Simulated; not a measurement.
Species: neutral silver. Configuration: [Kr] 4d10 5s1 (the NIST ground configuration). Calculated with a radial shooting solver on a logarithmic mesh with Libxc functionals: Dirac Kohn-Sham, HCTH/407, spin-unpolarised, spherical densities, point nucleus.

Unscreened Slater integrals over Kohn-Sham orbitals (eV). Large and small components are both included. Empty in this configuration: 5p1/2.

integral,value
"F0(5s1/2,5s1/2)",7.5841
"F0(5s1/2,4d5/2)",9.5809
"G2(5s1/2,4d5/2)",1.5091
"F0(5s1/2,4d3/2)",9.6041
"G2(5s1/2,4d3/2)",1.4481
"F0(5s1/2,4p3/2)",9.9105
"G1(5s1/2,4p3/2)",0.48063
"F0(5s1/2,5p1/2)",5.7328
"G1(5s1/2,5p1/2)",3.1352
"F0(4d5/2,4d5/2)",17.719
"F2(4d5/2,4d5/2)",8.6025
"F4(4d5/2,4d5/2)",5.5581
"F0(4d5/2,4d3/2)",17.870
"F2(4d5/2,4d3/2)",8.6834
"G2(4d5/2,4d3/2)",8.6788
"G4(4d5/2,4d3/2)",5.6107
"F0(4d5/2,4p3/2)",20.343
"F2(4d5/2,4p3/2)",9.8129
"G1(4d5/2,4p3/2)",12.289
"G3(4d5/2,4p3/2)",7.4699
"F0(4d5/2,5p1/2)",6.3822
"G3(4d5/2,5p1/2)",0.38157
"F0(4d3/2,4d3/2)",18.024
"F2(4d3/2,4d3/2)",8.7683
"F0(4d3/2,4p3/2)",20.559
"F2(4d3/2,4p3/2)",9.9718
"G1(4d3/2,4p3/2)",12.529
"G3(4d3/2,4p3/2)",7.6204
"F0(4d3/2,5p1/2)",6.3888
"G1(4d3/2,5p1/2)",0.49733
"F0(4p3/2,4p3/2)",24.274
"F2(4p3/2,4p3/2)",12.700
"F0(4p3/2,5p1/2)",6.4719
"G2(4p3/2,5p1/2)",0.13104
"F0(5p1/2,5p1/2)",4.8270

The calculation behind this took 0.13 s on one thread (processor not recorded).
